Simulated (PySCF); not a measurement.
Finite-field polarisability of Sr+ (strontium, charge +1)

[Kr] 5s1, 2S determinant. Computed with PySCF 2.14 in aug-cc-pwCVTZ-X2C, with scalar relativity by spin-free X2C-1e. Frozen: [Ar] 3d10. Energy changes in a uniform field (μhartree):

```csv
axis,F (au),HF,MP2,CCSD,CCSD(T)
x,0.0013,-102.015,-71.778,-80.340,-78.196
x,0.0026,-408.274,-287.479,-321.584,-313.016
```

(1) Derive α along x at CCSD(T) from the two fields.

(2) And the mean polarisability at each level?

## Answers

(1) With ΔE = −αF²/2 − γF⁴/24, α = −(16 ΔE(F) − ΔE(2F))/(6F²) = 92.52 bohr³.

(2) HF 120.7, MP2 84.91, CCSD 95.05, CCSD(T) 92.52 bohr³.
